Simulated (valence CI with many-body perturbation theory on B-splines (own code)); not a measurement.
# E1 transitions of Mc CIX

Calculated by relativistic CI+MBPT: five valence electrons over a frozen Dirac-Fock core [He], radial functions for each j: 11 s, 11 p, 10 d, 8 f, 5 g, 2 h, with the one-electron correlation potential Σ1 (screened to all orders), the two-electron term Σ2, the three-electron term Σ3, Breit, model QED; selected single and double excitations, second order for the rest, scaled by the run's own slope (own B-spline code, finite nucleus).

The last digits are not significant, and no measured levels were compared; by estimate large intervals hold to a few tenths of a per cent, small ones and those within an open d or f shell to about a per cent. Among the levels kept, up to 5200 cm⁻¹ of a level comes from second order outside the variational space, and about a tenth of that is noise between levels of different J, which matters for small intervals. The start configuration was taken from a lighter ion of the sequence.

Lines 51 to 100 of 600 in falling wavelength, among levels below 2906.6 Ry, chosen from the strongest by gf and those to the six lowest levels. Wavelengths and rates use the calculated energies. Electric multipoles are in the length gauge, E1 and E2 with the static RPA response of the core. Weak lines are less certain than strong ones. Lines between different terms over intervals too small for the method are left out, as are lines whose strength nearly cancels. The highest levels of a list are the least certain.

Levels are named by their leading jj configuration (3d3/2^4 stands for four electrons in 3d with j = 3/2), which in mixed levels can hold well under half, so a name can repeat and another be missing. Letters in brackets count levels of one name in rising energy.

```tsv
λ vac (nm)	Upper	Lower	A (s⁻¹)	S (a.u.) with core polarisation	S without
2.680	(2s^2 2p1/2^2 6p3/2) J=3/2	(2s^2 2p1/2^2 6s) J=1/2	6.23e+12	2.37e-01	2.37e-01
2.538	(2s 2p1/2 2p3/2^3) J=5/2	(2s^2 2p3/2^3) J=3/2	2.04e+10	9.89e-04	9.90e-04
2.496	(2s 2p1/2^2 2p3/2 3d3/2) J=7/2	(2s^2 2p1/2 2p3/2 3d3/2) J=5/2 [b]	1.97e+10	1.21e-03	1.21e-03
2.480	(2s 2p1/2^2 2p3/2 3d5/2) J=9/2	(2s^2 2p1/2 2p3/2 3d5/2) J=9/2	1.59e+10	1.20e-03	1.20e-03
2.463	(2s 2p1/2^2 2p3/2 3d5/2) J=7/2 [a]	(2s^2 2p1/2 2p3/2 3d5/2) J=7/2 [b]	1.49e+10	8.78e-04	8.79e-04
2.452	(2s 2p1/2^2 2p3/2 3d5/2) J=9/2	(2s^2 2p1/2 2p3/2 3d5/2) J=7/2 [a]	3.30e+10	2.40e-03	2.40e-03
2.450	(2s 2p1/2^2 2p3/2 3d5/2) J=7/2 [a]	(2s^2 2p1/2 2p3/2 3d5/2) J=5/2 [b]	2.40e+10	1.39e-03	1.39e-03
2.426	(2s 2p1/2^2 2p3/2 3s) J=5/2	(2s^2 2p1/2 2p3/2 3s) J=5/2	1.86e+10	7.87e-04	7.88e-04
2.413	(2s 2p1/2^2 2p3/2 3d3/2) J=5/2 [a]	(2s^2 2p1/2 2p3/2 3d3/2) J=3/2 [a]	1.37e+10	5.72e-04	5.72e-04
2.410	(2s 2p1/2^2 2p3/2 3p3/2) J=7/2	(2s^2 2p1/2 2p3/2 3p3/2) J=7/2	1.68e+10	9.26e-04	9.27e-04
2.409	(2s 2p1/2^2 2p3/2 3p3/2) J=5/2 [a]	(2s^2 2p1/2 2p3/2 3p3/2) J=5/2 [b]	1.38e+10	5.71e-04	5.72e-04
2.403	(2s 2p1/2^2 2p3/2 3p3/2) J=5/2 [a]	(2s^2 2p1/2 2p3/2 3p3/2) J=3/2 [b]	1.63e+10	6.69e-04	6.70e-04
2.399	(2s 2p1/2^2 2p3/2 3d3/2) J=7/2	(2s^2 2p1/2 2p3/2 3d3/2) J=7/2	1.75e+10	9.56e-04	9.57e-04
2.398	(2s 2p1/2^2 2p3/2 3p3/2) J=7/2	(2s^2 2p1/2 2p3/2 3p3/2) J=5/2 [a]	1.93e+10	1.05e-03	1.05e-03
2.394	(2s 2p1/2^2 2p3/2 3s) J=5/2	(2s^2 2p1/2 2p3/2 3s) J=3/2 [a]	1.57e+10	6.37e-04	6.39e-04
2.383	(2s 2p1/2^2 2p3/2 3d3/2) J=5/2 [a]	(2s^2 2p1/2 2p3/2 3d3/2) J=5/2 [a]	1.93e+10	7.75e-04	7.76e-04
2.371	(2s 2p1/2^2 2p3/2 3d5/2) J=5/2 [a]	(2s^2 2p1/2 2p3/2 3d5/2) J=5/2 [a]	1.97e+10	7.79e-04	7.80e-04
2.371	(2s 2p1/2^2 2p3/2 3d5/2) J=5/2 [a]	(2s^2 2p1/2 2p3/2 3d5/2) J=3/2 [a]	2.16e+10	8.52e-04	8.53e-04
2.351	(2s 2p1/2^2 2p3/2 3d5/2) J=1/2	(2s^2 2p1/2 2p3/2 3d5/2) J=3/2 [b]	4.38e+10	5.62e-04	5.63e-04
2.307	(2s 2p1/2^2 2p3/2 3p1/2) J=5/2	(2s^2 2p1/2 2p3/2 3p1/2) J=5/2	2.13e+10	7.74e-04	7.75e-04
2.303	(2s 2p1/2^2 2p3/2 3p3/2) J=3/2 [a]	(2s^2 2p1/2 2p3/2 3p3/2) J=3/2 [a]	2.29e+10	5.52e-04	5.52e-04
2.299	(2s 2p1/2^2 2p3/2 3p3/2) J=3/2 [a]	(2s^2 2p1/2 2p3/2 3p3/2) J=1/2 [a]	1.81e+10	4.35e-04	4.36e-04
2.275	(2s 2p1/2^2 2p3/2 3d5/2) J=3/2 [a]	(2s^2 2p1/2 2p3/2 3d5/2) J=5/2 [a]	2.88e+10	6.70e-04	6.71e-04
2.255	(2s 2p1/2^2 2p3/2 3p1/2) J=3/2 [a]	(2s^2 2p1/2 2p3/2 3p1/2) J=3/2 [a]	2.73e+10	6.18e-04	6.18e-04
2.251	(2s 2p1/2^2 2p3/2 3p1/2) J=3/2 [a]	(2s^2 2p1/2 2p3/2 3p1/2) J=1/2	2.75e+10	6.18e-04	6.19e-04
2.148	(2s 2p1/2^2 2p3/2^2) J=5/2	(2s^2 2p1/2 2p3/2^2) J=5/2	2.87e+10	8.41e-04	8.42e-04
2.116	(2s 2p1/2^2 2p3/2 3p3/2) J=1/2 [a]	(2s^2 2p1/2 2p3/2 3p3/2) J=3/2 [a]	4.06e+10	3.80e-04	3.80e-04
2.116	(2s 2p1/2^2 2p3/2^2) J=5/2	(2s^2 2p1/2 2p3/2^2) J=3/2	3.51e+10	9.85e-04	9.86e-04
2.058	(2s^2 2p1/2^2 6d3/2) J=3/2	(2s 2p1/2^2 2p3/2 3d3/2) J=1/2 [b]	2.78e+10	4.78e-04	4.78e-04
2.033	(2s 2p1/2^2 2p3/2 3d5/2) J=3/2 [b]	(2s^2 2p1/2^2 6s) J=1/2	2.51e+10	4.16e-04	4.16e-04
1.908	(2s 2p1/2 2p3/2^3) J=3/2 [b]	(2s^2 2p3/2^3) J=3/2	3.44e+10	4.71e-04	4.72e-04
1.898	(2s 2p1/2^2 2p3/2 3d5/2) J=7/2 [b]	(2s^2 2p1/2 2p3/2 3d5/2) J=5/2 [b]	1.89e+10	5.09e-04	5.10e-04
1.887	(2s 2p1/2^2 2p3/2 3d5/2) J=3/2 [b]	(2s^2 2p1/2 2p3/2 3d5/2) J=1/2	5.01e+10	6.64e-04	6.65e-04
1.887	(2p1/2^2 2p3/2^3) J=3/2	(2s 2p1/2 2p3/2^3) J=1/2	3.70e+10	4.91e-04	4.91e-04
1.876	(2s 2p1/2^2 2p3/2 3d5/2) J=3/2 [b]	(2s^2 2p1/2 2p3/2 3d5/2) J=3/2 [b]	3.95e+10	5.14e-04	5.15e-04
1.872	(2p1/2^2 2p3/2^3) J=3/2	(2s 2p1/2 2p3/2^3) J=3/2 [b]	5.40e+10	6.99e-04	7.00e-04
1.871	(2s 2p1/2^2 2p3/2 3d3/2) J=3/2 [b]	(2s^2 2p1/2 2p3/2 3d3/2) J=3/2 [b]	2.69e+10	3.48e-04	3.48e-04
1.856	(2s 2p1/2^2 2p3/2^2) J=1/2	(2s^2 2p1/2 2p3/2^2) J=1/2	9.64e+10	6.08e-04	6.09e-04
1.847	(2s 2p1/2^2 2p3/2 3d3/2) J=5/2 [b]	(2s^2 2p1/2 2p3/2 3d3/2) J=5/2 [b]	2.08e+10	3.89e-04	3.89e-04
1.823	(2s 2p1/2^2 2p3/2 3d5/2) J=5/2 [b]	(2s^2 2p1/2 2p3/2 3d5/2) J=7/2 [b]	5.87e+10	1.05e-03	1.05e-03
1.815	(2s 2p1/2^2 2p3/2 3d5/2) J=5/2 [b]	(2s^2 2p1/2 2p3/2 3d5/2) J=5/2 [b]	2.66e+10	4.71e-04	4.71e-04
1.811	(2s 2p1/2^2 2p3/2 3p3/2) J=3/2 [b]	(2s^2 2p1/2 2p3/2 3p3/2) J=5/2 [b]	6.35e+10	7.44e-04	7.46e-04
1.806	(2s 2p1/2^2 2p3/2 3s) J=1/2	(2s^2 2p1/2 2p3/2 3s) J=3/2 [b]	7.04e+10	4.10e-04	4.10e-04
1.793	(2s 2p1/2^2 2p3/2 3d3/2) J=5/2 [b]	(2s^2 2p1/2 2p3/2 3d3/2) J=7/2	7.37e+10	1.26e-03	1.26e-03
1.789	(2s 2p1/2^2 2p3/2 3d5/2) J=7/2 [b]	(2s^2 2p1/2 2p3/2 3d5/2) J=9/2	6.57e+10	1.49e-03	1.49e-03
1.774	(2s 2p1/2^2 2p3/2 3d5/2) J=7/2 [b]	(2s^2 2p1/2 2p3/2 3d5/2) J=7/2 [a]	1.99e+10	4.38e-04	4.39e-04
1.773	(2s 2p1/2^2 2p3/2 3d3/2) J=3/2 [b]	(2s^2 2p1/2 2p3/2 3d3/2) J=5/2 [a]	5.36e+10	5.90e-04	5.90e-04
1.762	(2s 2p1/2^2 2p3/2 3d5/2) J=5/2 [b]	(2s^2 2p1/2 2p3/2 3d5/2) J=3/2 [a]	2.93e+10	4.75e-04	4.75e-04
1.752	(2s 2p1/2^2 2p3/2 3p3/2) J=5/2 [b]	(2s^2 2p1/2 2p3/2 3p3/2) J=7/2	6.78e+10	1.08e-03	1.08e-03
1.743	(2s 2p1/2^2 2p3/2 3d5/2) J=3/2 [b]	(2s^2 2p1/2 2p3/2 3d5/2) J=5/2 [a]	3.13e+10	3.27e-04	3.27e-04
```

The run behind this took 1.7 min of wall time on one thread of Intel Xeon Platinum 8488C (Sapphire Rapids). The host was shared with other jobs, which can slow a run.
